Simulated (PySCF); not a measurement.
Isomers of C7H15B, from PBE0-D3(BJ)/def2-SVP geometry optimisation, gas phase in PySCF 2.14.0. One conformer each, no zero-point energy, no frequencies.

Question: Which isomer lies lowest at this level?
A. `[CH3:1][CH2:2][B:3]1[CH2:4][CH2:5][CH2:6][CH2:7][CH2:8]1` with C1–C2–B3–C4 -157°, C2–B3–C4–C5 -159°, B3–C4–C5–C6 -41°, C4–C5–C6–C7 60°, C5–C6–C7–C8 -59°: A = 3683, B = 1243, C = 987.0 MHz, dipole 0.11 D
B. `[BH2:1][C:2]([CH3:3])([CH3:4])[CH2:5][CH2:6][CH:7]=[CH2:8]` with H–B1–C2–C3 86° and -87°, B1–C2–C5–C6 66°, C2–C5–C6–C7 -175°, C5–C6–C7–C8 -119°: A = 4063, B = 937.8, C = 912.5 MHz, dipole 0.72 D
C. `[BH2:1][CH2:2]/[C:3]([CH3:4])=[C:5](\[CH3:6])[CH2:7][CH3:8]` with H–B1–C2–C3 -84° and 112°, B1–C2–C3–C4 103°, C3–C5–C7–C8 -99°: A = 2653, B = 1688, C = 1375 MHz, dipole 2.41 D

Answer: A. That is `CCB1CCCCC1`, 36.1 kcal/mol below the next.

| SMILES | mapped SMILES | E (Eh) | relative (kcal/mol) | relative (kJ/mol) | dipole (D) |
| --- | --- | --- | --- | --- | --- |
| CCB1CCCCC1 | [CH3:1][CH2:2][B:3]1[CH2:4][CH2:5][CH2:6][CH2:7][CH2:8]1 | -300.07783 | 0.0 | 0.0 | 0.11 |
| BC/C(C)=C(\C)CC | [BH2:1][CH2:2]/[C:3]([CH3:4])=[C:5](\[CH3:6])[CH2:7][CH3:8] | -300.02034 | 36.1 | 150.9 | 2.41 |
| BC(C)(C)CCC=C | [BH2:1][C:2]([CH3:3])([CH3:4])[CH2:5][CH2:6][CH:7]=[CH2:8] | -299.99806 | 50.1 | 209.4 | 0.72 |

As drawn, the highest has a C=C bond outside aromatic rings, which the lowest lacks.

Time and hardware: 3 timed runs behind this (PBE0-D3(BJ)/def2-SVP geometry optimisation; inputs of 23 atoms) needed 3 to 5.8 min of wall time each, on one thread of Intel Xeon at 2.5 GHz or Intel Xeon at 2.7 GHz. The hosts were shared with other jobs, which can slow a run.
